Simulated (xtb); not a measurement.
CAuClO (SMILES [O+]#[C-]->[Au][Cl]), singlet, at a GFN2-xTB geometry (such geometries of metal compounds can be far from the true shape), atoms displaced at random by about 0.06 Å a coordinate; GFN2-xTB (xtb).

A correct input:

The xtb input:
```
$ xtb mol.xyz --gfn 2 --chrg 0 --uhf 0 --ohess --json

# file mol.xyz
4

Au     0.03050338    -0.03987126    -0.03686469
Cl    -0.18165052     1.53760943    -1.50127504
O      0.27943041    -2.25518506     2.02959955
C      0.22988293    -1.38855583     1.16804220
```

It converges to -14.59843 Eh.

Edit:
```diff
-$ xtb mol.xyz --gfn 2 --chrg 0 --uhf 0 --ohess --json
+$ xtb mol.xyz --gfn 2 --chrg 0 --uhf 0 --ohess --charge=0 --json
```

What happens when this is run?

An option is misspelt. The program ignores the option; the run is otherwise unchanged.

Edit:
```diff
-$ xtb mol.xyz --gfn 2 --chrg 0 --uhf 0 --ohess --json
+$ xtb mol.xyz --gfn 3 --chrg 0 --uhf 0 --ohess --json
```

Predict the outcome of the edited job.

--gfn 3 names no method. The program accepts it and gives the same energy as the correct input, -14.59843 Eh, so here the slip does no harm.

Edit:
```diff
-$ xtb mol.xyz --gfn 2 --chrg 0 --uhf 0 --ohess --json
+$ xtb mol.xyz --gfn 2 --chrg 0 --uhf 0 --ohess --iterations 3 --json
```

Predict the outcome of the edited job.

--iterations 3 is too few SCF cycles. The run doesn't converge: `-1- scf: Self consistent charge iterator did not converge`.
